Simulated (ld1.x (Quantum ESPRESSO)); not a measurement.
# PBE TM dataset for Zr, scalar-relativistic all-electron reference.

```json
{
 "Element": "zirconium (Zr)",
 "Generator": "ld1.x (Quantum ESPRESSO) 7.5",
 "Type": "norm-conserving Troullier–Martins (Kleinman–Bylander form)",
 "Functional": "PBE",
 "Relativity": "scalar-relativistic",
 "Frozen core": "[Ar] 3d10",
 "Valence charge": "12",
 "Reference configuration": "4s2 4p6 4d2 5s1 5p0 (charge +1)",
 "Partial waves": "4s (bound): rc 1.95 bohr; 4p (bound): rc 1.40 bohr; 4d (bound): rc 2.15 bohr; 4f channel at -0.05 Ry: rc 2.05 bohr",
 "Local potential": "all-electron potential smoothed inside 1.05 bohr (lloc = -1)",
 "Core correction": "Bessel-smoothed model core inside 1.35 bohr"
}
```

Occupied shells without a wave of their own: 5s. They enter only through the test configuration that unscreens the potential, and ld1.x also counts them in the model core charge.

All-electron outer shells of the reference configuration (PBE, scalar-relativistic, ld1.x):

```tsv
shell	level (eV)	outermost node (bohr)	outermost maximum (bohr)
3d	-181.39	–	0.35
4s	-61.18	0.55	1.08
4p	-39.14	0.56	1.17
4d	-9.98	0.58	1.59
5s	-9.94	1.46	3.00
5p	-6.26	1.68	3.71
```

Question: Does the generator finish with these settings?

Answer: No. ld1.x (Quantum ESPRESSO) 7.5 stopped with "run_pseudo: Errors in PS-KS equation": the pseudo-atom solver did not find the valence states with the expected number of nodes, which is the usual sign of a ghost state. Before that it printed "Warning: n=2, l=0 expected 1 nodes, found 2".

Time and hardware: the run behind this lasted 1.4 s of wall time on one thread (processor not recorded).
